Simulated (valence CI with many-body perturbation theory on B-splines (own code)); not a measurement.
**Mt¹⁰³⁺: key properties**

Method: valence CI with perturbative core correlation (CI+MBPT): four valence electrons over a frozen Dirac-Fock core [He], a basis of 11 s, 11 p, 10 d, 8 f, 5 g, 2 h functions for each j, with the one-electron correlation potential Σ1 (screened to all orders), the two-electron term Σ2, the three-electron term Σ3, Breit, model QED; selected single and double excitations, second order for the rest, scaled by the run's own slope (own B-spline code, finite nucleus).

The last digits are not significant, and no measured levels were compared; by estimate large intervals hold to a few tenths of a per cent, small ones and those within an open d or f shell to about a per cent. Among the levels kept, up to 1400 cm⁻¹ of a level comes from second order outside the variational space, and about a tenth of that is noise between levels of different J, which matters for small intervals.

Levels are named by their leading jj configuration (3d3/2^4 stands for four electrons in 3d with j = 3/2), which in mixed levels can hold well under half, so a name can repeat and another be missing.

Rates and lifetimes use the calculated energies. Strong lines usually hold to 10 to 20 %, long lifetimes can be off by a factor of two.

(1) What is the ground level?

(2) Where does the other parity begin?

(3) How well does LS coupling describe the low levels?

(4) Among levels below 41829 eV, which E1 lines absorb most strongly from the ground level?

(5) What is the ionisation energy?

## Answers

(1) (2s^2 2p1/2^2) J=0, composition 67 % 2s²2p² ³P + 33 % 2s²2p² ¹S.

(2) At (2s 2p1/2^2 2p3/2) J=2, 10186 eV.

(3) Among the lowest 20 levels the leading LS term, summed over configurations, holds 68 % on average. For single configurations the figures are 68 % in LS and 100 % in jj coupling. Terms mix most in the J = 1 level at 10345 eV, where the leading one holds 33 %.

(4) to (2s^2 2p1/2 3d3/2) J=1 at 0.03961 nm, f = 0.790; to (2s 2p1/2^2 2p3/2) J=1 at 0.1198 nm, f = 0.574; to (2s 2p1/2^2 3p1/2) J=1 at 0.04302 nm, f = 0.278.

(5) 48550 eV; NIST lists 48500 ± 500 eV (theoretical).

The calculation behind this took 1.7 min of wall time on one thread of Arm Neoverse V1. The host was shared with other jobs, which can slow a run.
